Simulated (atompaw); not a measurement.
# What one change does to a pseudopotential (Bk (Z = 97), PAW (atompaw))

Bk, PAW, made with atompaw 4.2.0.5 (PBE, scalar-relativistic). Core [Xe] 4f14 5d10, reference 5f8.5 6s2 6p6 6d0.5 7s2 7p0. Waves: 6s (bound); 7s (bound); 6p (bound); 7p (bound, empty); 6d (bound); 6d channel at 0.55 Ry; 5f (bound); 5f channel at 1.05 Ry. Local part: troulliermartins scheme with l = 4 at 0.5 Ry, radius 2.05 bohr. Core correction: smooth core density matched at 1.60 bohr. Augmentation charge: besselshape compensation charge, radius 2.45 bohr; PAW radius 3.00 bohr; waves and projectors: bloechl.

All-electron outer shells of the reference configuration (PBE, scalar-relativistic, ld1.x):

```csv
shell,level (eV),outermost node (bohr),outermost maximum (bohr)
5p,-254.93,0.37,0.64
5d,-123.88,0.39,0.71
6s,-56.32,0.70,1.21
6p,-25.20,0.80,1.46
5f,-5.59,0.39,0.89
7s,-4.32,1.58,3.24
6d,-1.43,0.96,2.31
7p,-1.03,2.05,4.89
```

Change: local potential troulliermartins scheme with l = 4 at 0.5 Ry, radius 2.60 bohr.

Cutoffs: the cutoffs (Ry, on a coarse ladder) from which the occupation-weighted sum of valence levels, in a spherical-Bessel basis at the reference potential, stays within 10 and 1 mRy of its value at 400 Ry; they do not see the model core or the augmentation charge, which bear on the density cutoff.

**Question.** What does the change do?

**Answer.** The potential gets softer (70 Ry and 90 Ry → 35 Ry and 45 Ry); the bound ghost in s disappears; the range in which the s phases agree widens (upper end -0.1 → 1.8); the range in which the p phases agree widens (upper end 0.7 → 3.6). A state that the projectors do not describe sees the local part alone, so a deeper or shallower local part can create or remove a ghost.

| quantity | base | changed |
| --- | --- | --- |
| cutoff, loose | 70 Ry | 35 Ry |
| cutoff, tight | 90 Ry | 45 Ry |
| loose cutoff by channel (10 mRy a level) | s 50 Ry, p 35 Ry, d 15 Ry, f 45 Ry | s 15 Ry, p 18 Ry, d 12 Ry, f 30 Ry |
| bound ghosts | s | none |
| s: phases at 3.01 bohr within 0.05 rad from the reference energy up to (Ry; the scan ends near 5) | -0.1 | 1.8 |
| p: phases at 3.01 bohr within 0.05 rad from the reference energy up to (Ry; the scan ends near 5) | 0.7 | 3.6 |
| d: phases at 3.01 bohr within 0.05 rad from the reference energy up to (Ry; the scan ends near 5) | 2.3 | 1.1 |
| f: phases at 3.01 bohr within 0.05 rad from the reference energy up to (Ry; the scan ends near 5) | to the end of the scan | 4.8 |
| lowest overlap eigenvalue by channel | s 0.07, p 0.17, d 0.01, f 1.00 | s 0.38, p 0.57, d 0.02, f 1.00 |

 A true bound ghost makes a file unfit for plane-wave use even where its test errors are small: the radial tests pick states by their node count and pass the ghost by. The cutoffs see the waves, projectors and local potential, not the compensation charge or the core.

Of two timed runs behind this, the shorter took 12 s of wall time and the longer 14 s, on one thread (processor not recorded).
